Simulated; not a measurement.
Results of a calculation; reference values are marked as such.
The astatine anion At-, [Rn], held by a Watson sphere: a shell of charge +1 at radius R that stands for the Madelung well of a crystal (potential energy -1/R inside, -1/r outside, in hartree with lengths in bohr). Code: a radial shooting solver on a logarithmic mesh with Libxc functionals. Model: scalar-relativistic Kohn-Sham, PBEsol, spin-polarised, spherical densities, finite nucleus; Fermi nuclear charge, rms radius of each element as measured or else 0.836 A^(1/3) + 0.57 fm. Response by self-consistent Sternheimer equations with the Hartree and adiabatic LDA kernel, the relativistic mass of each level held fixed and spin-orbit coupling left out. The sphere does not respond.

| R (bohr) | e(5d) (eV) | e(6s) (eV) | e(6p) (eV) | <r> 6p (bohr) | sum of <r^2> (bohr^2) | X-ray form factor at sin(theta)/lambda = 0.3 1/angstrom | alpha (bohr^3) |
|---|---|---|---|---|---|---|---|
| 2.76 | -39.020 | -19.475 | -7.139 | 2.645 | 84.96 | 63.636 | 44.61 |
| 3.46 | -38.398 | -18.658 | -6.506 | 2.724 | 88.21 | 63.670 | 53.08 |
| 3.49 | -38.374 | -18.627 | -6.478 | 2.727 | 88.33 | 63.671 | 53.46 |
| 3.54 | -38.333 | -18.574 | -6.431 | 2.732 | 88.53 | 63.673 | 54.10 |
| 4.51 | -37.566 | -17.666 | -5.545 | 2.799 | 91.63 | 63.691 | 66.12 |
| 4.57 | -37.520 | -17.616 | -5.494 | 2.802 | 91.78 | 63.692 | 66.82 |
| 4.62 | -37.482 | -17.574 | -5.452 | 2.804 | 91.90 | 63.692 | 67.39 |
| 4.77 | -37.370 | -17.452 | -5.327 | 2.811 | 92.23 | 63.693 | 69.08 |
| 6.6 | -36.197 | -16.229 | -4.079 | 2.854 | 94.65 | 63.697 | 84.98 |

Timing: 9 timed runs behind this took 0.44 to 0.45 s of wall time each (median 0.44 s), on one thread (processor not recorded).
